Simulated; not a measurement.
Values are calculated unless marked as measured or tabulated.
Problem. The mean radii <r> (bohr) of the occupied orbitals of an atom or ion are listed with their occupations. Level of theory: Dirac Kohn-Sham, PBEsol, spin-unpolarised, spherical densities, point nucleus (a radial shooting solver on a logarithmic mesh with Libxc functionals).

orbital     occ.      <r>
1s1/2          2  0.01278
2s1/2          2  0.05283
2p1/2          2  0.04254
2p3/2          4  0.05334
3s1/2          2   0.1379
3p1/2          2   0.1292
3p3/2          4   0.1486
3d3/2          4   0.1278
3d5/2          6   0.1334
4s1/2          2   0.2985
4p1/2          2   0.2961
4p3/2          4   0.3338
4d3/2          4   0.3287
4d5/2          6   0.3398
4f5/2          6   0.3250
4f7/2          8   0.3303
5s1/2          2   0.6131
5p1/2          2   0.6345
5p3/2          4   0.7140
5d3/2          4   0.7873
5d5/2          6   0.8145
6s1/2          2    1.324
6p1/2          2    1.455
6p3/2          4    1.661
5f5/2    2.57143    1.137
5f7/2    3.42857    1.162

Name the element and its charge. Open shells, if any, are shared by 2j + 1.

Solution. Z = 96, curium, charge +4: Cm4+ in [Rn] 5f6. The 1s radius gives Z: for a bare nucleus <r> = (2 gamma + 1)/(2Z) with gamma = sqrt(1 - (Z/c)^2), 0.01264 bohr for Z = 96, and screening makes it slightly larger (0.01278 here). The occupations add up to 92, and the charge is Z minus that.

Run time: the calculation behind this took 0.31 s (wall time) on one thread (processor not recorded).
